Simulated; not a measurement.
Reactions of `CC(=O)OBF`.

Isolated molecules relaxed with PBE0-D4/def2-TZVP; ΔE leaves out vibrations. CBS: MP2 limit from def2 TZ/QZ plus the TZ coupled-cluster correction, frozen cores. This one scheme is used for every species. Functionals use def2-TZVPP. B3LYP here is the variant with VWN-RPA as its local correlation; programs differ in this. def2 core potentials past Kr. For In, Se outer-core shells are correlated without core-valence functions, which leaves a few kJ/mol of doubt a bond. Scalar relativity is left out up to krypton. Each species was taken in one conformer, which may not be the lowest.

| reaction | CCSD(T)/CBS(def2) (kJ/mol) |
| --- | --- |
| `CC(=O)OBF` + `[OH][InH2]` → `FB[O][InH2]` + `CC(=O)O` | ? |
| `CC(=O)OBF` + `N[SiH3]` → `FBN[SiH3]` + `CC(=O)O` | -20 |
| `CC(=O)OBF` + `CCC(C)(C)O` → `CCC(C)(C)OC(C)=O` + `OBF` | -41 |
| `CC(=O)OBF` + H–F → `FBF` + `CC(=O)O` | -44 |
| `CC(=O)OBF` + `O[SiH2]S` → `O[SiH2]SBF` + `CC(=O)O` | 39 |
| `CC(=O)OBF` + `N=CO` → `O/C=N/BF` + `CC(=O)O` | ? |
| `CC(=O)OBF` + `C[SeH]` → `C[Se]C(C)=O` + `OBF` | -9 |

**Question.** Fill in the missing values. (Best estimate.)

**Answer.** The calculation gave: `CC(=O)OBF` + `[OH][InH2]` → `FB[O][InH2]` + `CC(=O)O`: -61.0 kJ/mol; `CC(=O)OBF` + `N=CO` → `O/C=N/BF` + `CC(=O)O`: +25.9 kJ/mol.

Largest T1 diagnostic: 0.017, for `[OH][InH2]`.

Wall-clock times of runs on species here (2 to 23 atoms): PBE0-D4/def2-TZVPP single point (17 runs), 0.15 to 23 s each on 2 to 5 threads, plus one NVIDIA H100 GPU for 2 of the runs; PBE0-D4/def2-TZVP vibrational analysis (13 runs), 1.2 s to 3.1 min each on 2 to 4 threads. They ran on various AMD EPYC, Arm Neoverse and Intel Xeon processors (where recorded). Some hosts and some GPUs were shared, so the times are rough. The program was a development build.
